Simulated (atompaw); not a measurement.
## How hard is this indium (In) PAW (atompaw) potential?

| Quantity | Value |
| --- | --- |
| Element | indium (In) |
| Generator | atompaw 4.2.0.5 |
| Type | PAW |
| Functional | PBE |
| Relativity | scalar-relativistic |
| Frozen core | [Kr] |
| Valence charge | 13 |
| Reference configuration | 4d10 5s2 5p1 |
| Partial waves | 5s (bound): rc 2.45 bohr; 5s channel at 0.1 Ry: rc 2.45 bohr; 5p (bound): rc 3.00 bohr; 5p channel at 0.7 Ry: rc 3.00 bohr; 4d (bound): rc 1.10 bohr; 4d channel at -1 Ry: rc 1.10 bohr |
| Local potential | troulliermartins scheme with l = 3 at -0.5 Ry, radius 3.00 bohr |
| Core correction | smooth core density matched at 2.20 bohr |
| Augmentation charge | besselshape compensation charge, radius 2.50 bohr; PAW radius 3.00 bohr; waves and projectors: custom rrkj vanderbiltortho |

The pseudo-atom Hamiltonian at the reference potential is diagonalised in spherical Bessel functions j_l(qr) that vanish at 20 bohr, with q² up to the cutoff. All-electron valence levels (Ry): 5s -0.6035, 5p -0.1851, 4d -1.3688.

Question: How do the lowest levels (Ry) of each channel move with the cutoff, and are there ghosts?

Answer:

```
cutoff (Ry)     s #1     s #2     p #1     d #1    f #1    f #2  Σ f·Δε (mRy)
          8  -0.6034  -0.0269  -0.1851   0.0245  0.0989  0.2198       13931.6
         21  -0.6035  -0.0269  -0.1851  -0.3612  0.0989  0.2198       10074.4
         40  -0.6035  -0.0269  -0.1851  -1.0789  0.0989  0.2198        2897.5
         70  -0.6035  -0.0269  -0.1851  -1.3586  0.0989  0.2198         100.0
        110  -0.6035  -0.0269  -0.1851  -1.3679  0.0989  0.2198           7.3
        200  -0.6035  -0.0269  -0.1851  -1.3686  0.0989  0.2198           0.7
        400  -0.6035  -0.0269  -0.1851  -1.3686  0.0989  0.2198           0.0
```

Result: no extra level below or beside the all-electron valence levels (s, p, d, f tested); 10 mRy is reached at 90 Ry and 1 mRy at 160 Ry.

Time and hardware: the atompaw run behind this took 4 s on one thread (processor not recorded).
